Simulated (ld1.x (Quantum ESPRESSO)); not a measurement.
**Pseudopotential generation for Fr: RRKJ, PBE, fully relativistic.**

| Item | Value |
| --- | --- |
| Element | Fr (Z = 87) |
| Generator | ld1.x (Quantum ESPRESSO) 7.5 |
| Type | norm-conserving RRKJ (Kleinman–Bylander form) |
| Functional | PBE |
| Relativity | fully relativistic |
| Frozen core | [Xe] 4f14 5d10 6s2 |
| Valence charge | 7 |
| Reference configuration | 6p6 7s1 7p0 |
| Partial waves | 6p (bound): rc 3.85 bohr; 6d channel at 0.25 Ry: rc 3.30 bohr; 7s (bound): rc 3.10 bohr |
| Local potential | the s channel |
| Core correction | none |

Open shells are filled in proportion to 2j + 1 (rel_dist='average').

What the tests gave:

```
Cutoffs needed           : 8 Ry and 10 Ry (the cutoffs (Ry, on a coarse ladder) from which the occupation-weighted sum of valence levels, in a spherical-Bessel basis at the reference potential, stays within 10 and 1 mRy of its value at 400 Ry)
Ghost test               : no extra level below or beside the all-electron valence levels (p1/2, p3/2, d3/2, d5/2, s, f tested) (spherical-Bessel basis up to 400 Ry, 20 bohr box)
Largest excitation error : +503 meV (all-electron minus pseudo) for 6p5 7s1 7p0, out of 4 test configurations
```

Generation and tests took about 1.6 s on one core of a shared server CPU.
